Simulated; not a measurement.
Values are calculated unless marked as measured or tabulated.
Problem. Sg9+, configuration [Rn] 5f11 (the NIST ground configuration). Level of theory: Dirac Kohn-Sham, PBE, spin-unpolarised, spherical densities, point nucleus; open shells fill j = l - 1/2 first (a radial shooting solver on a logarithmic mesh with Libxc functionals).

Spin-orbit splittings of the eigenvalues, e(l+1/2) - e(l-1/2), with zeta = 2 splitting/(2l+1) and mean radii in bohr:

shell  occ.  splitting (eV)  zeta (eV)  <r> j=l-1/2  <r> j=l+1/2
2p        6            7996       5331      0.03519      0.04758
3p        6            1910       1273       0.1092       0.1313
3d       10           346.7      138.7       0.1122       0.1184
4p        6           532.2      354.8       0.2487       0.2897
4d       10           90.34      36.14       0.2820       0.2932
4f       14           25.94      7.412       0.2736       0.2789
5p        6               ?          ?       0.5164       0.5986
5d       10           21.50      8.599       0.6402       0.6656
5f       11           4.199      1.200       0.7955       0.8117
6p        6           31.95      21.30        1.101        1.279
6d        0           3.847      1.539        1.499        1.550

Estimate the 5p splitting.

Solution. 146.2 eV (zeta = 97.47 eV).

The calculation behind this needed 0.28 s on one thread (processor not recorded).
